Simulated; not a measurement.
A set of 12 reactions (hydrolysis), with CCSD(T)/CBS values in kJ/mol:

```csv
reaction,ΔE
`N[SiH](O)[SiH2]O` + H₂O → `O[SiH2][SiH](O)O` + NH₃,-39.8
`[NH2][Nb]([NH2])([NH2])=[S]` + H₂O → `[NH2][Nb]([NH2])([OH])=[S]` + NH₃,-48.1
`CO[SiH](C)N` + H₂O → `CO[SiH](N)O` + CH₄,-116.5
`BB(N)C[SiH3]` + H₂O → `BB(N)O` + `C[SiH3]`,-94.9
`[OH][GaH][SiH2][SeH]` + H₂O → `O[SiH2][GaH][OH]` + H₂Se,-14.7
`[OH][Hf]([F])([F])[I]` + H₂O → `[OH][Hf]([OH])([F])[I]` + H–F,40.4
`[SiH3]CCI` + H₂O → `OCC[SiH3]` + HI,53.2
`C[CH](C)[Ge][OH]` + H₂O → `[OH][Ge][OH]` + `CCC`,-112.4
`COCCOC(C)=O` + H₂O → `COCCO` + `CC(=O)O`,1.2
`CO[SiH](C)N` + H₂O → `C[SiH](N)O` + CH₃OH,2.5
`C[SiH2][Se][SiH3]` + H₂O → `O[SiH2][Se][SiH3]` + CH₄,-94.4
`C=C(C)SC` + H₂O → `C=C(O)SC` + CH₄,27.0
```

Isolated molecules relaxed with PBE0-D4/def2-TZVP; ΔE leaves out vibrations. CCSD(T)/CBS adds triple-zeta CCSD(T) − MP2 to the extrapolated MP2 energy (def2 sets, frozen cores). This one scheme is used for every species. DFT in def2-TZVPP. B3LYP here is the variant with VWN-RPA as its local correlation; programs differ in this. Elements past krypton have def2 core potentials. For Ga, Ge, Hf, I, Nb, Se outer-core shells are correlated without core-valence functions, which leaves a few kJ/mol of doubt a bond. Scalar relativity is left out up to krypton. One conformer a species, not always the lowest.

(1) Give the mean, mean absolute and largest difference (level minus CCSD(T)/CBS, kJ/mol) for: r2SCAN-D4, PBE0-D4, B3LYP-D4, ωB97X-V, ωB97M-V, r2SCAN, MP2/def2-TZVPP, CCSD/def2-TZVPP, HF/def2-QZVPP, MP2/def2-QZVPP, SCS-MP2/def2-QZVPP, HF/CBS(def2), MP2/CBS(def2), CCSD/CBS(def2). (Estimate.)

The largest T1 diagnostic in the set is 0.023, for `[NH2][Nb]([NH2])([NH2])=[S]` (customary mark 0.02).

CCSD(T)/CBS is a level of theory with its own doubt, and the functionals carry their triple-zeta basis error, so these figures describe this set and don't rank the functionals.

## Answers

(1) Computed: 
```csv
level,mean,mean absolute,largest
r2SCAN-D4,-6.6,8.1,-17.1
PBE0-D4,-1.7,4.9,-11.3
B3LYP-D4,-6.1,7.1,-14.1
ωB97X-V,-6.9,8.0,-19.0
ωB97M-V,-6.1,6.9,-15.3
r2SCAN,-7.7,9.3,-18.2
MP2/def2-TZVPP,-1.3,1.9,-3.7
CCSD/def2-TZVPP,-4.7,4.7,-13.2
HF/def2-QZVPP,-15.6,16.6,-33.3
MP2/def2-QZVPP,0.6,2.1,8.4
SCS-MP2/def2-QZVPP,-3.1,3.1,-8.9
HF/CBS(def2),-15.5,16.6,-33.4
MP2/CBS(def2),1.8,2.7,12.1
CCSD/CBS(def2),-1.6,1.8,-4.0
```

Wall times of runs on species here (2 to 18 atoms): PBE0-D4/def2-TZVPP single point (33 runs), 0.15 to 5.5 s each on 2 to 4 threads, plus one NVIDIA H100 GPU for one of the runs; CCSD(T)/def2-QZVPP single point (8 runs), 0.75 to 87 s each on 2 threads, plus one NVIDIA H100 GPU for one of the runs; PBE0-D4/def2-TZVP relaxation (32 runs), 0.76 s to 2.2 min each on 2 to 4 threads, plus one NVIDIA H100 GPU for 3 of the runs; PBE0-D4/def2-TZVP vibrational analysis (29 runs), 0.8 s to 4.4 min each on 2 to 4 threads, plus one NVIDIA H100 GPU for one of the runs. They ran on various AMD EPYC, Arm Neoverse and Intel Xeon processors (where recorded). Some hosts and some GPUs were shared, and the program was a development build.
